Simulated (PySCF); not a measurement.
Br₂Ga, charge +1, singlet, at a GFN2-xTB geometry (such geometries of metal compounds can be far from the true shape); PySCF with HF/pcseg-1.

A correct input:

PySCF was given this input:
```python
from pyscf import gto, scf

mol = gto.M(
    atom='''
Ga    0.000000    0.000000    0.000000
Br    0.000000    0.000000    2.292576
Br   -0.000000   -0.000000   -2.292576
''',
    basis='pcseg-1',
    charge=1,
    spin=0,
    verbose=4,
)

mf = scf.RHF(mol)
mf.kernel()
mf.analyze()
```

It converges to -7066.98033 Eh.

Edit:
```diff
     basis='pcseg-1',
-    charge=1,
     spin=0,
```

### Question
Predict the outcome of the edited job.

### Answer
The charge was left out. The program stops before any SCF cycle: `RuntimeError: Electron number 101 and spin 0 are not consistent`.

Edit:
```diff
     atom='''
-Ga    0.000000    0.000000    0.000000
-Br    0.000000    0.000000    2.292576
-Br   -0.000000   -0.000000   -2.292576
+Ga    0.00000000    0.00000000    0.00000000
+Br    0,00000000    0.00000000    2.29257626
+Br   -0.00000000   -0.00000000   -2.29257626
 ''',
```

### Question
What does the program do after this edit?

### Answer
A coordinate of atom 2 has a decimal comma. The program stops before any SCF cycle: `RuntimeError: Ill geometry`.

Edit:
```diff
 ''',
-    basis='pcseg-1',
+    basis='pccseg-1',
     charge=1,
```

### Question
What does the program do after this edit?

### Answer
The basis name is misspelt as pccseg-1. The program stops before any SCF cycle: `pyscf.lib.exceptions.BasisNotFoundError: pccseg-1`.

Edit:
```diff
 mf = scf.RHF(mol)
+mf.max_cycles = 200
+mf.conv_tol = 1e-2
 mf.kernel()
```

### Question
Predict the outcome of the edited job.

### Answer
mf.max_cycles is no attribute (max_cycle is), and conv_tol is loose. The run ends without an error and gives nearly the same energy, 4.2 µEh from the correct input's -7066.98033 Eh.
